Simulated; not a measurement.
C₆H₁₈MoN₄⁺, that is MoN(NMe2)3 with one electron fewer, relaxed as a doublet with UKS PBE-D4/def2-SVP, starting from the PBE-D4/def2-SVP geometry of the neutral singlet. Force threshold 0.03 eV/Å.

In the def2 sets Mo takes a core potential; there is no spin–orbit coupling.

Start:

```xyz
29

Mo   -0.502    0.409   -0.284
N    -1.678    1.362   -0.950
N    -1.427   -1.242    0.308
C    -0.697   -2.323    0.957
C    -2.843   -1.553    0.176
H    -1.089   -2.527    1.982
H     0.383   -2.082    1.060
H    -0.770   -3.275    0.378
H    -3.375   -0.718   -0.316
H    -2.999   -2.478   -0.430
H    -3.312   -1.734    1.173
N     0.251    1.460    1.221
C     1.329    0.928    2.043
C    -0.153    2.789    1.655
H     2.235    1.579    2.006
H     1.638   -0.085    1.708
H     1.025    0.843    3.115
H    -0.969    3.172    1.016
H    -0.508    2.778    2.714
H     0.701    3.507    1.607
N     0.809    0.083   -1.737
C     0.747    0.578   -3.105
C     1.997   -0.728   -1.510
H     1.638    1.206   -3.348
H    -0.163    1.187   -3.253
H     0.733   -0.265   -3.838
H     2.040   -1.109   -0.467
H     2.024   -1.617   -2.187
H     2.934   -0.147   -1.689
```

(1) Estimate the energy that the relaxation releases and the steps that it takes.

(2) Does the start keep its bonding and symmetry?

(3) Predict the relaxed structure.

## Answers

(1) 0.04 eV, in 3 steps; 20 s on 2 threads of AMD EPYC 7R13 on a shared host and a share (18 GiB) of an NVIDIA H100 80GB HBM3. No frequencies were taken in this run, so the end may be a saddle point.

(2) By distances, no bond broke or formed. The bond that changes most is Mo1–N3, from 1.98 to 2.00 Å (atoms count from 1). Point group C3v at the start, C3v at the end, both within 0.05 Å; within 0.015 Å the end is C3.

(3) 
```xyz
29

Mo   -0.477    0.389   -0.270
N    -1.645    1.336   -0.932
N    -1.432   -1.267    0.318
C    -0.703   -2.350    0.965
C    -2.854   -1.541    0.170
H    -1.114   -2.547    1.981
H     0.376   -2.118    1.068
H    -0.801   -3.293    0.380
H    -3.369   -0.697   -0.322
H    -3.006   -2.467   -0.430
H    -3.315   -1.725    1.168
N     0.264    1.468    1.242
C     1.341    0.938    2.069
C    -0.166    2.799    1.643
H     2.232    1.606    2.027
H     1.653   -0.075    1.742
H     1.024    0.877    3.134
H    -0.980    3.163    0.993
H    -0.515    2.786    2.701
H     0.691    3.510    1.597
N     0.830    0.075   -1.751
C     0.734    0.590   -3.109
C     2.019   -0.737   -1.528
H     1.628    1.210   -3.348
H    -0.179    1.198   -3.237
H     0.723   -0.252   -3.839
H     2.068   -1.120   -0.488
H     2.033   -1.610   -2.220
H     2.941   -0.145   -1.724
```
Bond lengths: 6 × C–N 1.46 Å; 4 × Mo–N 1.64 to 2.00 Å; 18 × C–H 1.10 to 1.11 Å.
